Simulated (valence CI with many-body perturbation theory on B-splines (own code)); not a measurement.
Lr XXXI in brief

Calculated by valence CI with perturbative core correlation (CI+MBPT): five valence electrons over a frozen Dirac-Fock core [Xe] 4f14, a basis of 7 s, 7 p, 8 d, 6 f, 4 g, 1 h functions for each j, with the one-electron correlation potential Σ1 (screened to all orders), the two-electron term Σ2, the three-electron term Σ3, Breit, model QED; selected single and double excitations, second order for the rest (own B-spline code, finite nucleus).

The last digits are not significant, and no measured levels were compared; by estimate large intervals hold to a few tenths of a per cent, small ones and those within an open d or f shell to about a per cent. Only levels of the ground parity were solved; by the run's estimate the other parity begins above the list, which can be wrong where configurations are misplaced.

Levels are named by their leading jj configuration (3d3/2^4 stands for four electrons in 3d with j = 3/2), which in mixed levels can hold well under half, so a name can repeat and another be missing.

Rates and lifetimes use the calculated energies. Strong lines usually hold to 10 to 20 %, long lifetimes can be off by a factor of two.

Q: What is the ground level?

A: (5d3/2^4 5d5/2) J=5/2, composition 26 % 5d⁵ ²D + 24 % 5d⁵ ⁴P + 18 % 5d⁵ ²F, g = 1.270.

Q: What is the ionisation energy?

A: 924.17 eV; NIST lists 922 ± 4 eV (theoretical).

Q: How well does LS coupling describe the low levels?

A: Among the lowest 20 levels the leading LS term, summed over configurations, holds 49 % on average. For single configurations the figures are 49 % in LS and 98 % in jj coupling. Terms mix most in the J = 5/2 level at 0.000 eV, where the leading one holds 26 %.

Time and hardware: the run behind this needed 4.9 min of wall time on one thread of Arm Neoverse V2. The host was shared with other jobs, which can slow a run.
